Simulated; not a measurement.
Harmonic frequencies (cm⁻¹) at PBE0-D4/def2-TZVP from the program: 229, 259, 384, 453, 456, 653, 689, 745, 948, 1048, 1240, 1535, 1870, 3129, 3210.

**Question.** Which molecule is it?
A. `O[Si@H]1S[C@H]1F`
B. `C=NB(F)Br`
C. `OB[SiH](F)[AlH2]`
D. `C1=[CH][InH][S]1`

**Answer.** D.

Wall times of runs on species here: PBE0-D4/def2-TZVP vibrational analysis (4 runs), 92 s to 3.1 min each. They ran on 2 to 4 threads of Arm Neoverse V1 or virtual AMD Turin. Shared hosts; development build.
